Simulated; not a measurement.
Zn, 30 electrons, occupied as [Ar] 3d9 4s2 4p1 (not the ground configuration). Calculated with a radial shooting solver on a logarithmic mesh with Libxc functionals: Dirac Kohn-Sham, HCTH/407, spin-unpolarised, spherical densities, finite nucleus; open shells are shared between the two j in proportion to 2j + 1; Fermi nuclear charge, rms radius 3.9283 fm.

Unscreened Slater integrals over Kohn-Sham orbitals (eV). Large and small components are both included.

integral,value
"F0(4p3/2,4p3/2)",6.9081
"F2(4p3/2,4p3/2)",3.3876
"F0(4p3/2,4p1/2)",6.9783
"G2(4p3/2,4p1/2)",3.4220
"F0(4p3/2,4s1/2)",8.1317
"G1(4p3/2,4s1/2)",4.7658
"F0(4p3/2,3d5/2)",9.3772
"F2(4p3/2,3d5/2)",1.5174
"G1(4p3/2,3d5/2)",0.57713
"G3(4p3/2,3d5/2)",0.46940
"F0(4p1/2,4p1/2)",7.0507
"F0(4p1/2,4s1/2)",8.2456
"G1(4p1/2,4s1/2)",4.9112
"F0(4p1/2,3d5/2)",9.5573
"G3(4p1/2,3d5/2)",0.49674
"F0(4s1/2,4s1/2)",10.256
"F0(4s1/2,3d5/2)",13.191
"G2(4s1/2,3d5/2)",1.3180
"F0(3d5/2,3d5/2)",30.223
"F2(3d5/2,3d5/2)",13.908
"F4(3d5/2,3d5/2)",8.6398

Timing: the run behind this took 0.14 s of wall time on one thread of Arm Neoverse V2. The host was shared with other jobs.
